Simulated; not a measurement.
All-electron atom: Pa83+ in [He] 2s2 2p4.

Method: scalar-relativistic Kohn-Sham, PBE, spin-polarised, spherical densities, finite nucleus; open shells are filled with parallel spins first (spin-orbit coupling, left out, can overturn this in heavy ions); Fermi nuclear charge, rms radius 5.6995 fm; computed with a radial shooting solver on a logarithmic mesh with Libxc functionals.

Energy parts (eV):
total: -428264.34
kinetic: 537180.71
electron-nucleus: -980997.91
Hartree: 19611.22
exchange-correlation: -4058.37

Orbitals (lengths in bohr, moments of r in powers of bohr):
[
 {"orbital": "1s up", "occ.": "1", "eigenvalue (eV)": "-122474.1", "<r>": "0.01386"},
 {"orbital": "1s down", "occ.": "1", "eigenvalue (eV)": "-122433.3", "<r>": "0.01385"},
 {"orbital": "2s up", "occ.": "1", "eigenvalue (eV)": "-29772.57", "<r>": "0.05705"},
 {"orbital": "2s down", "occ.": "1", "eigenvalue (eV)": "-29702.40", "<r>": "0.05710"},
 {"orbital": "2p up", "occ.": "3", "eigenvalue (eV)": "-26376.67", "<r>": "0.05258"},
 {"orbital": "2p down", "occ.": "1", "eigenvalue (eV)": "-26297.41", "<r>": "0.05265"}
]

The highest occupied level is 2p down at -26297 eV. The density falls to 0.001 e/bohr^3 at r = 0.25 bohr. Summed over all electrons, <r^2> = 0.02177 bohr^2, which gives a Langevin (diamagnetic) susceptibility term of -0.0172 x 10^-6 cm^3/mol.

Timing: the run behind this took 0.08 s of wall time on one thread (processor not recorded).
